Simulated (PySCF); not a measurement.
Isomers of C6H5F3O2, mass 166.024 u with the commonest isotopes. Computed with PBE0-D3(BJ)/def2-SVP geometry optimisation, gas phase (PySCF). One conformer each, none proved a minimum here; rigid rotors.

Question: Order these by out-of-plane moment Σ m c² = (Ia + Ib − Ic)/2, smallest first.
A. `[F:1][C:2]1=[C:3]([O:4][CH:5]([F:6])[F:7])[CH2:8][CH:9]=[CH:10][O:11]1` with C2–C3–O4–C5 83°, C3–O4–C5–F6 -175°
B. `[CH3:1][CH2:2][O:3][C:4](=[O:5])[C:6]#[C:7][C:8]([F:9])([F:10])[F:11]` with C1–C2–O3–C4 84°, C2–O3–C4–O5 1° (ethyl 4,4,4-trifluorobut-2-ynoate)
C. `[CH3:1][O:2][C:3]1=[CH:4][C:5]/1=[CH:6]/[O:7][C:8]([F:9])([F:10])[F:11]` with C1–O2–C3–C4 0°, C5–C6–O7–C8 8°
D. `[CH2:1]=[CH:2][O:3][C:4](=[O:5])[CH2:6][C:7]([F:8])=[C:9]([F:10])[F:11]` with C1–C2–O3–C4 -179°, C2–O3–C4–O5 -1°, O3–C4–C6–C7 164°, C4–C6–C7–F8 -70°

Answer: A (36.67 u·Å²), C (45.57 u·Å²), D (56.52 u·Å²), B (66.84 u·Å²).

Question: Order these by dipole moment, largest first.
A. `[F:1][C:2]1=[C:3]([O:4][CH:5]([F:6])[F:7])[CH2:8][CH:9]=[CH:10][O:11]1` with C2–C3–O4–C5 83°, C3–O4–C5–F6 -175°
B. `[CH3:1][O:2][C:3]1=[CH:4][C:5]/1=[CH:6]/[O:7][C:8]([F:9])([F:10])[F:11]` with C1–O2–C3–C4 0°, C5–C6–O7–C8 8°
C. `[CH3:1][CH2:2][O:3][C:4](=[O:5])[C:6]#[C:7][C:8]([F:9])([F:10])[F:11]` with C1–C2–O3–C4 84°, C2–O3–C4–O5 1°
D. `[CH2:1]=[CH:2][O:3][C:4](=[O:5])[CH2:6][C:7]([F:8])=[C:9]([F:10])[F:11]` with C1–C2–O3–C4 -179°, C2–O3–C4–O5 -1°, O3–C4–C6–C7 164°, C4–C6–C7–F8 -70°

Answer: B (5.27 D), C (3.10 D), A (2.86 D), D (2.70 D).

Question: Order these by rotational constant B, smallest first.
A. `[CH2:1]=[CH:2][O:3][C:4](=[O:5])[CH2:6][C:7]([F:8])=[C:9]([F:10])[F:11]` with C1–C2–O3–C4 -179°, C2–O3–C4–O5 -1°, O3–C4–C6–C7 164°, C4–C6–C7–F8 -70°
B. `[F:1][C:2]1=[C:3]([O:4][CH:5]([F:6])[F:7])[CH2:8][CH:9]=[CH:10][O:11]1` with C2–C3–O4–C5 83°, C3–O4–C5–F6 -175°
C. `[CH3:1][CH2:2][O:3][C:4](=[O:5])[C:6]#[C:7][C:8]([F:9])([F:10])[F:11]` with C1–C2–O3–C4 84°, C2–O3–C4–O5 1° (ethyl 4,4,4-trifluorobut-2-ynoate)

Answer: C (384.6 MHz), A (463.2 MHz), B (756.5 MHz).

```tsv
SMILES	point group	Ia (u·Å²)	Ib (u·Å²)	Ic (u·Å²)	κ	μa (D)	μb (D)	μc (D)
FC1=C(OC(F)F)CC=CO1	C1	242.41	668.06	837.14	-0.79	2.48	1.19	0.77
C=COC(=O)CC(F)=C(F)F	C1	173.24	1091.12	1151.33	-0.98	1.62	1.22	1.79
COC1=CC/1=C/OC(F)(F)F	near Cs	247.61	655.89	812.36	-0.79	5.27	0.17	0.14
CCOC(=O)C#CC(F)(F)F	C1	174.98	1313.92	1355.21	-0.99	2.70	1.51	0.32
```

Run times: 4 timed runs behind this (PBE0-D3(BJ)/def2-SVP geometry optimisation; inputs of 16 atoms) took 4 to 26 min of wall time each, on one thread (processor not recorded).
